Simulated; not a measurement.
Species: Fl I. Configuration: [Rn] 5f14 6d10 7s2 7p2 (a chosen configuration; the ground configuration is not known).

Method: Dirac Kohn-Sham, HCTH/407, spin-unpolarised, spherical densities, point nucleus; open shells fill j = l - 1/2 first; computed with a radial shooting solver on a logarithmic mesh with Libxc functionals.

Energy parts (eV):
total: -1360085.49
kinetic: 2048124.65
electron-nucleus: -3868404.08
Hartree: 480744.79
exchange-correlation: -20550.86

Orbitals (lengths in bohr, moments of r in powers of bohr; r(90%) holds 90 % of the orbital's charge):
1s1/2: occ. 2; eigenvalue (eV) -202918.4; <r^2> 0.0001294; r(90%) 0.0180
2s1/2: occ. 2; eigenvalue (eV) -41647.85; <r^2> 0.001836; r(90%) 0.0626
2p1/2: occ. 2; eigenvalue (eV) -40330.58; <r^2> 0.001182; r(90%) 0.0527
2p3/2: occ. 4; eigenvalue (eV) -28228.28; <r^2> 0.002335; r(90%) 0.0713
3s1/2: occ. 2; eigenvalue (eV) -11199.03; <r^2> 0.01225; r(90%) 0.153
3p1/2: occ. 2; eigenvalue (eV) -10624.09; <r^2> 0.01073; r(90%) 0.146
3p3/2: occ. 4; eigenvalue (eV) -7684.218; <r^2> 0.01674; r(90%) 0.180
3d3/2: occ. 4; eigenvalue (eV) -6899.879; <r^2> 0.01222; r(90%) 0.159
3d5/2: occ. 6; eigenvalue (eV) -6413.662; <r^2> 0.01372; r(90%) 0.167
4s1/2: occ. 2; eigenvalue (eV) -3228.010; <r^2> 0.05519; r(90%) 0.317
4p1/2: occ. 2; eigenvalue (eV) -2958.758; <r^2> 0.05370; r(90%) 0.315
4p3/2: occ. 4; eigenvalue (eV) -2115.192; <r^2> 0.07777; r(90%) 0.377
4d3/2: occ. 4; eigenvalue (eV) -1732.030; <r^2> 0.07350; r(90%) 0.373
4d5/2: occ. 6; eigenvalue (eV) -1599.750; <r^2> 0.08021; r(90%) 0.389
4f5/2: occ. 6; eigenvalue (eV) -1096.956; <r^2> 0.06817; r(90%) 0.370
4f7/2: occ. 8; eigenvalue (eV) -1057.755; <r^2> 0.07109; r(90%) 0.377
5s1/2: occ. 2; eigenvalue (eV) -853.1857; <r^2> 0.2121; r(90%) 0.612
5p1/2: occ. 2; eigenvalue (eV) -734.4973; <r^2> 0.2204; r(90%) 0.628
5p3/2: occ. 4; eigenvalue (eV) -489.3534; <r^2> 0.3152; r(90%) 0.750
5d3/2: occ. 4; eigenvalue (eV) -326.8696; <r^2> 0.3523; r(90%) 0.803
5d5/2: occ. 6; eigenvalue (eV) -292.9157; <r^2> 0.3848; r(90%) 0.839
5f5/2: occ. 6; eigenvalue (eV) -99.8527; <r^2> 0.5122; r(90%) 0.996
5f7/2: occ. 8; eigenvalue (eV) -92.4265; <r^2> 0.5368; r(90%) 1.02
6s1/2: occ. 2; eigenvalue (eV) -161.5507; <r^2> 0.8607; r(90%) 1.23
6p1/2: occ. 2; eigenvalue (eV) -118.3129; <r^2> 0.9804; r(90%) 1.33
6p3/2: occ. 4; eigenvalue (eV) -64.8185; <r^2> 1.520; r(90%) 1.66
6d3/2: occ. 4; eigenvalue (eV) -17.4210; <r^2> 2.548; r(90%) 2.22
6d5/2: occ. 6; eigenvalue (eV) -13.0933; <r^2> 2.989; r(90%) 2.41
7s1/2: occ. 2; eigenvalue (eV) -13.6705; <r^2> 5.376; r(90%) 3.17
7p1/2: occ. 2; eigenvalue (eV) -5.0258; <r^2> 9.359; r(90%) 4.36
7p3/2: occ. 0; eigenvalue (eV) -1.5557; <r^2> 23.33; r(90%) 6.87

The highest occupied level is 7p1/2 at -5.026 eV. Summed over all electrons, <r^2> = 83.11 bohr^2, which gives a Langevin (diamagnetic) susceptibility term of -65.8 x 10^-6 cm^3/mol. The density falls to 0.001 e/bohr^3 at r = 4.45 bohr.

Time and hardware: the calculation behind this needed 0.25 s (wall time) on one thread (processor not recorded).
